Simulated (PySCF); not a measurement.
Here is a job for PySCF.
```python
from pyscf import gto, scf, mp

mol = gto.Mole()
mol.atom = '''
    C     0.000000    0.000000    0.000000
'''
mol.basis = '6-31g*'
mol.charge = 0
mol.spin = 2
mol.verbose = 4
mol.build()

mf = scf.UHF(mol)
mf = mf.density_fit(auxbasis='def2-universal-jkfit')
mf.kernel()

pt = mp.MP2(mf)
pt.kernel()
print('E(MP2) = %.10f' % pt.e_tot)
```

Question: Give the SCF-reference <S^2> at the level DF-MP2/6-31G* run with PySCF.

Answer: 2.005

Question: What is the computed SCF-reference HOMO energy (DF-MP2/6-31G*)?

Answer: -11.68 eV

Question: What is the computed total energy (DF-MP2/6-31G*)?

Answer: -37.7333 Eh

Question: Predict the number of basis functions from DF-MP2/6-31G*.

Answer: 14

Question: What MP2 correlation energy does DF-MP2/6-31G* give?

Answer: -0.0527 Eh

These values belong to the state on which the SCF converged, which isn't shown to be the lowest.
